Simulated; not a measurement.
Gd V, configuration [Xe] 4f6. Calculated with a radial shooting solver on a logarithmic mesh with Libxc functionals: scalar-relativistic Kohn-Sham, OLYP, spin-unpolarised, spherical densities, point nucleus.

Normalised radial functions P(r) = r R(r), r in bohr:

```
   r/bohr * 5d, o 6s (the largest magnitude, 0.798, reaches the edge; | marks zero, & curves that meet)
 0.003453                             * o
 0.005404                             * o
 0.008391                             * o
  0.01313                             * o
  0.02056                             *o
  0.03192                            o|*
  0.04996                         o   |  *
  0.07757                          o  |    *
   0.1214                             | o     *
   0.1885                             |     &
    0.295                         * o |
   0.4618                *    o       |
    0.717                         *   |    o
    1.122                             |           o     *
    1.743                     o       |                          *
    2.727     o                       |                *
    4.235                 o           |   *
    6.628                            o*
```

5d (empty): eigenvalue -37.467 eV, 2 radial nodes at r = 0.257, 0.776 bohr, <r> = 1.97 bohr, 90 % of the charge inside 2.94 bohr. 6s (empty): eigenvalue -32.743 eV, 5 radial nodes at r = 0.0266, 0.105, 0.274, 0.631, 1.52 bohr, <r> = 2.89 bohr, 90 % of the charge inside 4.02 bohr.

Timing: the run behind this needed 0.15 s on one thread of Arm Neoverse V2. The host was shared with other jobs, which can slow a run.
